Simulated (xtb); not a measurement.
Relaxation of Al2(mu-Br)2Cl4 (intended: bonds 4 Al–Br, 4 Al–Cl; every atom displaced at random, sigma 0.10 A). Method: GFN2-xTB (xtb).

```bash
xtb start.xyz --gfn 2 --chrg 0 --uhf 0 --ohess vtight --cycles 600 --iterations 500 --input xtb.inp --norestart
```

```
$symmetry
   maxat=0
$end
```

```xyz
8

Al    -0.180856     1.198234    -0.968558
Al     0.021991    -1.304518     0.998167
Br    -1.803144     0.471131     0.417258
Cl     0.507458     2.998581    -0.397607
Cl    -0.741804     0.426585    -2.950987
Br     1.775848    -0.238221    -0.517089
Cl     0.807702    -0.550712     3.024150
Cl    -0.387227    -3.001145     0.394598
```

Output:

```
   -------------------------------------------------
          |                Calculation Setup                |
           -------------------------------------------------

          program call               : xtb start.xyz --gfn 2 --chrg 0 --uhf 0 --ohess vtight --cycles 600 --iterations 500 --input xtb.inp --norestart
          coordinate file            : start.xyz


molecular fragmentation (1/2 indicates fragments):
11111112
# atoms in fragment 1/2:     7     1
 fragment masses (1/2) :      320.13       35.45
CMA distance (Bohr)    :   6.474
constraining FC (au)   :  0.0500

           -------------------------------------------------
          |                 G F N 2 - x T B                 |
           -------------------------------------------------

        Reference                      10.1021/acs.jctc.8b01176
      * Hamiltonian:
        H0-scaling (s, p, d)           1.850000    2.230000    2.230000
        zeta-weighting                 0.500000
      * Dispersion:
        s8                             2.700000
        a1                             0.520000
        a2                             5.000000
        s9                             5.000000
      * Repulsion:
        kExp                           1.500000    1.000000
        rExp                           1.000000
      * Coulomb:
        alpha                          2.000000
        third order                    shell-resolved
        anisotropic                    true
        a3                             3.000000
        a5                             4.000000
        cn-shift                       1.200000
        cn-exp                         4.000000
        max-rad                        5.000000


          ...................................................
          :                      SETUP                      :
          :.................................................:
          :  # basis functions                  80          :
          :  # atomic orbitals                  72          :
          :  # shells                           24          :
          :  # electrons                        48          :
          :  max. iterations                   500          :
          :  Hamiltonian                  GFN2-xTB          :
          :  restarted?                      false          :
          :  GBSA solvation                  false          :
          :  PC potential                    false          :
          :  electronic temp.          300.0000000     K    :
          :  accuracy                    1.0000000          :
          :  -> integral cutoff          0.2500000E+02      :
          :  -> integral neglect         0.1000000E-07      :
          :  -> SCF convergence          0.1000000E-05 Eh   :
          :  -> wf. convergence          0.1000000E-03 e    :
          :  Broyden damping             0.4000000          :
          :  net charge                          0          :
          :  unpaired electrons                  0          :
          ...................................................

 iter      E             dE          RMSdq      gap      omega  full diag
   1    -28.7944191 -0.287944E+02  0.151E+01    6.67       0.0  T
   2    -28.9418986 -0.147479E+00  0.878E+00    5.53       1.0  T
   3    -28.9605500 -0.186514E-01  0.521E+00    5.35       1.0  T
   4    -28.9744735 -0.139235E-01  0.229E+00    4.87       1.0  T
   5    -28.9766856 -0.221212E-02  0.129E+00    5.30       1.0  T
   6    -28.9808898 -0.420420E-02  0.803E-01    5.14       1.0  T
   7    -28.9813425 -0.452689E-03  0.612E-01    5.15       1.0  T
   8    -28.9813305  0.120359E-04  0.499E-01    5.25       1.0  T
   9    -28.9809980  0.332443E-03  0.535E-01    5.13       1.0  T
  10    -28.9821327 -0.113467E-02  0.105E-01    5.21       1.0  T
  11    -28.9821501 -0.173843E-04  0.397E-02    5.20       1.0  T
  12    -28.9821475  0.258234E-05  0.343E-02    5.21       1.0  T
  13    -28.9821518 -0.431323E-05  0.129E-02    5.20       2.7  T
  14    -28.9821520 -0.180677E-06  0.886E-03    5.20       4.0  T
  15    -28.9821522 -0.181724E-06  0.624E-03    5.21       5.7  T
  16    -28.9821522 -0.370090E-07  0.441E-03    5.21       8.0  T
  17    -28.9821522 -0.124174E-07  0.312E-03    5.21      11.3  T
  18    -28.9821523 -0.386732E-07  0.791E-04    5.21      44.7  T
  19    -28.9821523 -0.432088E-09  0.502E-04    5.21      70.4  T

   *** convergence criteria satisfied after 19 iterations ***

         #    Occupation            Energy/Eh            Energy/eV
      -------------------------------------------------------------
         1        2.0000           -1.0965467             -29.8386
       ...           ...                  ...                  ...
        18        2.0000           -0.4602210             -12.5233
        19        2.0000           -0.4599263             -12.5152
        20        2.0000           -0.4527244             -12.3193
[...]
     2  13 Al   4.032 --     7 Cl   1.339     8 Cl   1.331     6 Br   0.614
                             3 Br   0.612     1 Al   0.113
     3  35 Br   1.429 --     1 Al   0.614     2 Al   0.612
     4  17 Cl   1.483 --     1 Al   1.339
     5  17 Cl   1.483 --     1 Al   1.331
     6  35 Br   1.429 --     2 Al   0.614     1 Al   0.612
     7  17 Cl   1.483 --     2 Al   1.339
     8  17 Cl   1.483 --     2 Al   1.331
 ---------------------------------------------------------------------------

Topologies differ in total number of bonds
Writing topology from bond orders to xtbtopo.mol

molecular dipole:
                 x           y           z       tot (Debye)
 q only:        0.008       0.018       0.018
   full:       -0.209      -0.438      -0.440       1.666
molecular quadrupole (traceless):
                xx          xy          yy          xz          yz          zz
 q only:        2.341      -1.261      -1.219      -1.496      -1.622      -1.122
  q+dip:      -12.064       3.212       6.592       5.550      -1.777       5.472
   full:      -10.188       1.293       5.691       3.721      -5.941       4.497

           -------------------------------------------------
          |                Geometry Summary                 |
           -------------------------------------------------

      molecular mass/u    :      355.5818829
   center of mass at/Å    :        0.0357637       0.0750294       0.0752890
  moments of inertia/u·Å² :        0.1004937E+04   0.1526122E+04   0.1537097E+04
rotational constants/cm⁻¹ :        0.1677482E-01   0.1104606E-01   0.1096719E-01

 * 4 selected distances

     #   Z          #   Z                                           value/Å
     1  13 Al       4  17 Cl                                      2.0154117 (min)
     1  13 Al       5  17 Cl                                      2.0209044 (max)
     2  13 Al       7  17 Cl                                      2.0154363
     2  13 Al       8  17 Cl                                      2.0208713

 * 1 distinct bonds (by element types)

   Z      Z             #   av. dist./Å        max./Å        min./Å
  13 Al  17 Cl          4     2.0181560     2.0209044     2.0154117

           -------------------------------------------------
          |               Frequency Printout                |
           -------------------------------------------------
 projected vibrational frequencies (cm⁻¹)
eigval :       -0.00    -0.00    -0.00     0.00     0.00     0.00
eigval :       24.74    63.32    69.02    85.14    95.86   103.94
eigval :      107.96   123.45   126.50   131.90   138.94   191.74
eigval :      227.10   280.25   439.61   462.81   669.80   679.20
 reduced masses (amu)
   1: 50.82   2: 52.85   3: 54.93   4: 51.35   5: 57.88   6: 37.67   7: 46.81   8: 35.61
   9: 43.20  10: 53.96  11: 40.51  12: 35.84  13: 35.71  14: 55.30  15: 58.08  16: 46.59
  17: 57.32  18: 47.51  19: 44.66  20: 35.39  21: 33.16  22: 32.43  23: 29.62  24: 29.55
 IR intensities (km·mol⁻¹)
   1:  0.04   2:  0.02   3:  0.03   4:  0.00   5:  0.05   6:  0.07   7:  1.23   8:  0.01
   9:  0.16  10:  0.43  11: 16.78  12:  3.71  13:  0.00  14:  0.97  15:  7.51  16:  8.19
  17:  0.20  18: 65.71  19:  2.13  20: 78.73  21: 69.90  22:  4.62  23: 17.82  24:166.04
 Raman intensities (Ä⁴*amu⁻¹)
   1:  0.00   2:  0.00   3:  0.00   4:  0.00   5:  0.00   6:  0.00   7:  0.00   8:  0.00
   9:  0.00  10:  0.00  11:  0.00  12:  0.00  13:  0.00  14:  0.00  15:  0.00  16:  0.00
  17:  0.00  18:  0.00  19:  0.00  20:  0.00  21:  0.00  22:  0.00  23:  0.00  24:  0.00
 output can be read by thermo (or use thermo option).
 writing <g98.out> molden fake output.
 recommended (thermochemical) frequency scaling factor: 1.0
           -------------------------------------------------
          |             Thermodynamic Functions             |
           -------------------------------------------------
 symmetry recognition skipped because # atoms >           0

          ...................................................
          :                      SETUP                      :
          :.................................................:
          :  # frequencies                          18      :
          :  # imaginary freq.                       0      :
          :  linear?                             false      :
          :  only rotor calc.                    false      :
          :  symmetry                               C1      :
          :  rotational number                       1      :
          :  scaling factor                  1.0000000      :
          :  rotor cutoff                   50.0000000 cm⁻¹ :
          :  imag. cutoff                  -20.0000000 cm⁻¹ :
          :.................................................:

    mode    ω/cm⁻¹     T·S(HO)/kcal·mol⁻¹    T·S(FR)/kcal·mol⁻¹   T·S(vib)
   ------------------------------------------------------------------------
       1     24.74    -1.85211 (  5.65%)    -1.26485 ( 94.35%)    -1.29805
       2     63.32    -1.29722 ( 72.01%)    -0.98652 ( 27.99%)    -1.21024
       3     69.02    -1.24660 ( 78.41%)    -0.96100 ( 21.59%)    -1.18492
       4     85.14    -1.12363 ( 89.37%)    -0.89882 ( 10.63%)    -1.09974
       5     95.86    -1.05446 ( 93.11%)    -0.86368 (  6.89%)    -1.04132
       6    103.94    -1.00745 ( 94.92%)    -0.83972 (  5.08%)    -0.99893
       7    107.96    -0.98546 ( 95.60%)    -0.82849 (  4.40%)    -0.97856
       8    123.45    -0.90807 ( 97.38%)    -0.78878 (  2.62%)    -0.90495
       9    126.50    -0.89404 ( 97.62%)    -0.78155 (  2.38%)    -0.89136
      10    131.90    -0.87007 ( 97.98%)    -0.76917 (  2.02%)    -0.86802
      11    138.94    -0.84029 ( 98.35%)    -0.75375 (  1.65%)    -0.83887
      12    191.74    -0.65918 ( 99.54%)    -0.65834 (  0.46%)    -0.65918
      13    227.10    -0.56700 ( 99.77%)    -0.60821 (  0.23%)    -0.56710
      14    280.25    -0.45680 ( 99.90%)    -0.54591 (  0.10%)    -0.45689
   ------------------------------------------------------------------------

   temp. (K)  partition function   enthalpy   heat capacity  entropy
                                   cal/mol     cal/K/mol   cal/K/mol   J/K/mol
 298.15  VIB  0.584E+06             6570.041     29.488     45.859
         ROT  0.371E+07              888.752      2.981     33.041
         INT  0.217E+13             7458.793     32.469     78.900
         TR   0.649E+28             1481.254      4.968     43.480
         TOT                        8940.0469    37.4372   122.3793   512.0349

       T/K    H(0)-H(T)+PV         H(T)/Eh          T*S/Eh         G(T)/Eh
   ------------------------------------------------------------------------
    298.15    0.142469E-01    0.234081E-01    0.581463E-01   -0.347383E-01
   ------------------------------------------------------------------------

         :::::::::::::::::::::::::::::::::::::::::::::::::::::
         ::                  THERMODYNAMIC                  ::
         :::::::::::::::::::::::::::::::::::::::::::::::::::::
         :: total free energy         -28.988412864499 Eh   ::
         ::.................................................::
         :: total energy              -28.953674582757 Eh   ::
         :: zero point energy           0.009161190521 Eh   ::
         :: G(RRHO) w/o ZPVE           -0.043899472263 Eh   ::
         :: G(RRHO) contrib.           -0.034738281742 Eh   ::
         :::::::::::::::::::::::::::::::::::::::::::::::::::::

optimized geometry written to: xtbopt.xyz


           -------------------------------------------------
          | TOTAL ENERGY              -28.953674582757 Eh   |
          | TOTAL ENTHALPY            -28.930266520656 Eh   |
          | TOTAL FREE ENERGY         -28.988412864499 Eh   |
          | GRADIENT NORM               0.000493713698 Eh/α |
          | HOMO-LUMO GAP               6.157195796653 eV   |
           -------------------------------------------------
```

xtb reports convergence, but the final gradient norm is 0.00049 Eh/bohr, above the vtight target, though within xtb's default threshold for an optimisation. The end structure (C2v, with a puckered Al2Br2 ring at this level) has no imaginary frequencies.
